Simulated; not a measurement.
The same atomization along the group B, Al, Ga.

Program: an electronic-structure code. Geometries: PBE0-D4/def2-TZVP. ΔE: electronic, gas phase. CCSD(T)/CBS adds triple-zeta CCSD(T) − MP2 to the extrapolated MP2 energy (def2 sets, frozen cores). This one scheme is used for every species, atoms too. For atomizations the MP2-based limit and the directly extrapolated one differ by several kJ/mol either way, and by 10 to 25 for some Ge, Se and Sn compounds, so smaller differences from it don't rank the levels. Open shells (•) are unrestricted, without spin–orbit coupling. Spin–orbit coupling would lower the free atoms: a little for Al, B, C, O; clearly for Ga. Bonds to Ga are less sure, by a few kJ/mol each and by 10 to 20 or more in all where they break to atoms, as the def2 sets lack core-valence functions. Scalar relativity is left out up to krypton. One conformer a species, not always the lowest.

```tsv
reaction	CCSD(T)/CBS(def2) (kJ/mol)
`C[B]OC`• → B• + 2 C• + 6 H• + O•	?
`C[O][Al][CH3]`• → Al• + 2 C• + 6 H• + O•	3610
`C[O][Ga][CH3]`• → Ga• + 2 C• + 6 H• + O•	3492
```

Question: Fill in the missing values. (An estimate is asked.)

Answer: Computed: `C[B]OC`• → B• + 2 C• + 6 H• + O•: +3823.6 kJ/mol.

Largest T1 diagnostic: 0.018, for Al•.

Wall-clock times of runs on species here (10 atoms): PBE0-D4/def2-TZVP vibrational analysis (3 runs), 70 s to 2.3 min each; PBE0-D4/def2-TZVP relaxation (3 runs), 9 s to 2.9 min each. They ran on 4 threads of Arm Neoverse V2 (where recorded). Some hosts were shared, so the times are rough. The program was a development build.
